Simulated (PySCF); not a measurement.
Isomers of C9H14Se, from PBE0-D3(BJ)/def2-SVP geometry optimisation, gas phase in PySCF 2.14.0. One conformer each, no zero-point energy, no frequencies.

Task: Which isomer lies lower at this level?
A. `[CH3:1][Se:2]/[C:3]1=[CH:4]/[CH2:5][CH2:6]/[CH:7]=[CH:8]\[CH2:9][CH2:10]1` with C1–Se2–C3–C4 1°, C3–C4–C5–C6 74°, C4–C5–C6–C7 -99°, C5–C6–C7–C8 67°, C7–C8–C9–C10 -69°: A = 1956, B = 535.1, C = 449.0 MHz, dipole 1.05 D
B. `[CH2:1]=[C:2]([CH3:3])[C@@:4]1([CH3:5])[CH2:6][CH2:7][C@@H:8]1[CH:9]=[Se:10]` with C1–C2–C4–C5 -108°, C7–C8–C9–Se10 135°, C2–C4–C6–C7 135°, C4–C6–C7–C8 -19°, C6–C7–C8–C9 141°, C2–C4–C8–C7 -139°: A = 1539, B = 531.1, C = 452.4 MHz, dipole 2.26 D

Result: A. That is `C[Se]/C1=C/CC/C=C\CC1`, 12.4 kcal/mol below the other.

```csv
SMILES,mapped SMILES,E (Eh),relative (kcal/mol),relative (kJ/mol),dipole (D)
C[Se]/C1=C/CC/C=C\CC1,[CH3:1][Se:2]/[C:3]1=[CH:4]/[CH2:5][CH2:6]/[CH:7]=[CH:8]\[CH2:9][CH2:10]1,-2751.66235,0.0,0.0,1.05
C=C(C)[C@@]1(C)CC[C@@H]1C=[Se],[CH2:1]=[C:2]([CH3:3])[C@@:4]1([CH3:5])[CH2:6][CH2:7][C@@H:8]1[CH:9]=[Se:10],-2751.64260,12.4,51.9,2.26
```

As drawn, the higher has a four-membered ring and a quaternary carbon, which the lower lacks.

Time and hardware: of two timed runs behind this (PBE0-D3(BJ)/def2-SVP geometry optimisation; inputs of 24 atoms), the shorter took 4.1 min of wall time and the longer 4.2 min, on one thread of Arm Neoverse V2 (where recorded). Some hosts were shared, so the times are rough.
